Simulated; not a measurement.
Basis sets compared for V₅O₂₁H₁₇. Charge 0, multiplicity 1. Geometry PBE-D4/def2-SVP. The program on 2 threads of AMD EPYC 7R13 on a shared host and a share (18 GiB) of an NVIDIA H100 80GB HBM3; times are rough, and most runs start from earlier orbitals.

```xyz
43

V     0.419    2.896    1.664
V     0.913   -0.544   -1.929
V     3.429    2.404   -1.473
V    -1.392   -2.968   -1.198
V    -0.874   -1.031    2.295
O    -1.044   -2.808    2.634
O    -0.764    3.590    2.800
O    -0.453    0.110    3.642
O    -2.662   -0.789    2.579
O     1.439    1.763    2.535
O    -0.577   -3.731    0.134
O     0.262    1.022   -2.221
O     0.721   -1.095    1.725
O    -1.230   -0.363    0.567
O     1.697   -0.511   -0.474
O    -0.426    2.105    0.363
O     3.532    1.454   -0.018
O     1.332    4.022    0.978
O    -4.416   -3.545   -2.578
O    -1.888   -4.168   -2.340
O    -2.746   -2.235   -0.720
O     2.109   -0.825   -3.162
O    -0.308   -1.787   -2.029
O     4.696    3.628   -1.490
O     3.497    1.446   -2.748
O     1.775    3.104   -1.518
H    -1.965   -2.992    2.917
H    -0.729    4.547    2.991
H    -1.249    0.478    4.075
H    -3.306   -0.237    2.101
H     0.914    1.118    3.089
H    -0.711   -3.514    1.104
H     0.664    1.892   -1.878
H     1.198   -0.855    0.805
H    -2.135   -0.591    0.257
H    -0.781    1.157    0.391
H     3.029    0.591   -0.017
H    -4.477   -2.915   -3.322
H    -2.884   -4.104   -2.570
H    -4.226   -2.961   -1.805
H     2.791   -0.094   -3.223
H     5.282    3.743   -2.263
H     1.546    3.595   -0.669
```

Single mean-field runs in def2-SVP, def2-TZVP are fitted with def2-universal-jkfit. The restricted singlet is unstable towards broken spin symmetry in Hartree–Fock (as tested in another run); at PBE-D4/def2-SVP, PBE-D4/def2-TZVP, PBE0-D4/def2-SVP, PBE0-D4/def2-TZVP this wasn't settled. In the singlet geometry the species has come apart into loosely held pieces.

Binding counts from free atoms (V quartet, O triplet, H doublet) in the same basis, without a counterpoise term.

| level | functions | energy (Eh) | HOMO (eV) | LUMO (eV) | binding per atom (eV) | wall time |
| --- | --- | --- | --- | --- | --- | --- |
| PBE-D4/def2-SVP (with forces) | 534 | -6306.5800 | -6.97 | -4.53 | – | 11 s |
| PBE0-D4/def2-SVP | 534 | -6306.2777 | -8.73 | -4.01 | 4.16 | 10 s |

Q: Estimate the rows for PBE-D4/def2-TZVP, PBE0-D4/def2-TZVP.

A: 
| level | functions | energy (Eh) | HOMO (eV) | LUMO (eV) | binding per atom (eV) | wall time |
| --- | --- | --- | --- | --- | --- | --- |
| PBE-D4/def2-TZVP | 978 | -6309.1211 | -7.27 | -4.70 | – | 11 s |
| PBE0-D4/def2-TZVP | 978 | -6308.8263 | -8.92 | -4.00 | – | 14 s |
